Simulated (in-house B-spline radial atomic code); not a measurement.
# Ionising the actinium ion Ac⁶⁺ with different functionals

Computed with an all-electron radial atomic-structure program (B-spline basis): four-component Dirac-Coulomb Hamiltonian, Fermi nucleus of rms radius 5.66974 fm, spin-restricted, spherical fractional occupations for the functionals. The ionisation energy is the difference of two self-consistent energies, [Xe] 4f14 5d10 6s2 6p3 → [Xe] 4f14 5d10 6s2 6p2, without Breit or QED terms; ε is the level of the shell that loses the electron (mean over j). The electron is taken from both j subshells in proportion to 2j + 1, so the result is a j average, not the step between ground levels.

Hybrids are left out here: with spherical fractional occupations of an open shell their exact exchange keeps a self-interaction that integer-occupation calculations don't have.

| method | rung | ΔSCF (eV) | -ε(6p) (eV) |
| --- | --- | --- | --- |
| LDA VWN5 | LDA | 83.53 | 77.27 |
| relativistic LDA | LDA | 83.43 | 77.18 |
| LDA PW92 | LDA | 83.53 | 77.26 |
| LDA exchange-only | LDA | 81.95 | 75.69 |
| PBE | GGA | 83.07 | 76.85 |
| PBEsol | GGA | 83.18 | 76.96 |
| BLYP | GGA | 83.01 | 76.75 |
| RPBE | GGA | ? | ? |
| PW91 | GGA | 83.20 | 76.97 |
| BP86 | GGA | ? | ? |
| AM05 | GGA | 83.18 | 76.96 |
| OLYP | GGA | 83.03 | 76.85 |

Question: What does RPBE give?

Answer: ΔSCF 82.94 eV, and -ε(6p) = 76.75 eV.

Question: What does BP86 give?

Answer: ΔSCF 83.27 eV, and -ε(6p) = 77.04 eV.

Question: How do they compare with the NIST value?

Answer: NIST lists 79 eV ± 2 (tabulated theory, ground level to ground level). Errors run from +2.95 to +4.53 eV. The correlated functionals all miss on the same side by more than they spread, so the cause is common to them (Breit-QED terms, spin polarisation, the choice among j levels, multiplet and fine-structure energies, or a listed next ion that isn't the cheapest removal here) and closeness doesn't rank the functionals.

Cost: 12 timed runs behind this took 2.2 to 2.5 s of wall time each (median 2.2 s), on one thread (processor not recorded).
